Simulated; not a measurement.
The nuclear charge of neutral copernicium is varied continuously with 112 electrons held in [Rn] 5f14 6d10 7s2 (a fixed model configuration). Method: scalar-relativistic Kohn-Sham, r2SCAN, spin-unpolarised, spherical densities, finite nucleus; meta-GGA in the generalised Kohn-Sham scheme; Fermi nuclear charge, rms radius 6.07 fm (estimated from 0.836 A^(1/3) + 0.57 fm); computed with a radial shooting solver on a logarithmic mesh with Libxc functionals. By the Hellmann-Feynman theorem dE/dZ = E(electron-nucleus)/Z, the electronic potential at the nucleus (averaged over a nucleus of fixed radius). The scalar-relativistic energy here is not variational (the density holds large components alone), so the two differ by a part that grows with Z.

[
 {"Z": "111.8", "E (hartree)": "-46687.7704", "E(electron-nucleus)/Z (hartree)": "-1112.29", "HOMO": "6d", "e(HOMO) (eV)": "-6.327", "<r> HOMO (bohr)": "1.775"},
 {"Z": "111.9", "E (hartree)": "-46801.3697", "E(electron-nucleus)/Z (hartree)": "-1114.37", "HOMO": "6d", "e(HOMO) (eV)": "-7.355", "<r> HOMO (bohr)": "1.759"},
 {"Z": "112", "E (hartree)": "-46915.1857", "E(electron-nucleus)/Z (hartree)": "-1116.45", "HOMO": "6d", "e(HOMO) (eV)": "-8.407", "<r> HOMO (bohr)": "1.744"},
 {"Z": "112.1", "E (hartree)": "-47029.2189", "E(electron-nucleus)/Z (hartree)": "-1118.53", "HOMO": "6d", "e(HOMO) (eV)": "-9.480", "<r> HOMO (bohr)": "1.730"},
 {"Z": "112.2", "E (hartree)": "-47143.4697", "E(electron-nucleus)/Z (hartree)": "-1120.62", "HOMO": "6d", "e(HOMO) (eV)": "-10.574", "<r> HOMO (bohr)": "1.716"},
 {"Z": "112.3", "E (hartree)": "-47257.9387", "E(electron-nucleus)/Z (hartree)": "-1122.71", "HOMO": "6d", "e(HOMO) (eV)": "-11.689", "<r> HOMO (bohr)": "1.702"},
 {"Z": "112.4", "E (hartree)": "-47372.6262", "E(electron-nucleus)/Z (hartree)": "-1124.81", "HOMO": "6d", "e(HOMO) (eV)": "-12.823", "<r> HOMO (bohr)": "1.689"},
 {"Z": "112.5", "E (hartree)": "-47487.5328", "E(electron-nucleus)/Z (hartree)": "-1126.91", "HOMO": "6d", "e(HOMO) (eV)": "-13.977", "<r> HOMO (bohr)": "1.676"}
]

The central difference of E at Z = 112 is -1139.246 hartree, to compare with the third column; the second derivative is -21.7 hartree.

Timing: 8 timed runs behind this needed 0.22 to 0.24 s of wall time each (median 0.22 s), on one thread (processor not recorded).
